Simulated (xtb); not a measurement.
H8LiO4 (SMILES [OH2]->[Li+](<-[OH2])(<-[OH2])<-[OH2]), charge +1, singlet, geometry from GFN2-xTB (such geometries of metal compounds can be far from the true shape); GFN2-xTB in xtb.

This input is right and runs as meant.

xtb was given this input:
```
$ xtb mol.xyz --gfn 2 --chrg 1 --uhf 0 --json

# file mol.xyz
13

Li    -0.00000000    -0.00000000     0.00000000
O      1.56474128    -0.33763891    -0.97885944
H      1.81743891     0.06481306    -1.81266588
H      2.29587622    -0.91209539    -0.74108161
O      0.45257509     0.32010193     1.79256566
H      1.15256609     0.88211730     2.13204786
H      0.05001919    -0.08104729     2.56592516
O     -0.87446830     1.50184443    -0.70735395
H     -1.37706481     1.56104858    -1.52282219
H     -0.94335988     2.36896344    -0.30187222
O     -1.14284807    -1.48430744    -0.10635227
H     -2.07137750    -1.53107049     0.13185595
H     -0.92409821    -2.35272921    -0.45138705
```

It converges to -20.31964 Eh.

Edit:
```diff
-$ xtb mol.xyz --gfn 2 --chrg 1 --uhf 0 --json
+$ xtb mol.xyz --gfn 2 --chrg 1 --uhf 0 --optimise --json
```

### Question
Predict the outcome of the edited job.

### Answer
An option is misspelt. The program ignores the option; the run is otherwise unchanged.

Edit:
```diff
-H      1.81743891     0.06481306    -1.81266588
+Hh     1.81743891    0.06481306   -1.81266588
```

### Question
What happens when this is run?

### Answer
The element symbol of atom 3 was typed as Hh. The program stops before any SCF cycle: `-1- Error: Cannot map symbol to atomic number`.

Edit:
```diff
-$ xtb mol.xyz --gfn 2 --chrg 1 --uhf 0 --json
+$ xtb mol.xyz --gfn 3 --chrg 1 --uhf 0 --json
```

### Question
What does the program do after this edit?

### Answer
--gfn 3 names no method. The program accepts it and gives the same energy as the correct input, -20.31964 Eh, so here the slip does no harm.

Edit:
```diff
-$ xtb mol.xyz --gfn 2 --chrg 1 --uhf 0 --json
+$ xtb mol.xyz --gfn 2 --chrg 1 --uhf 1 --json
```

### Question
What happens when this is run?

### Answer
--uhf was given the multiplicity, not the number of unpaired electrons. The program accepts it and gives the same energy as the correct input, -20.31964 Eh, so here the slip does no harm.
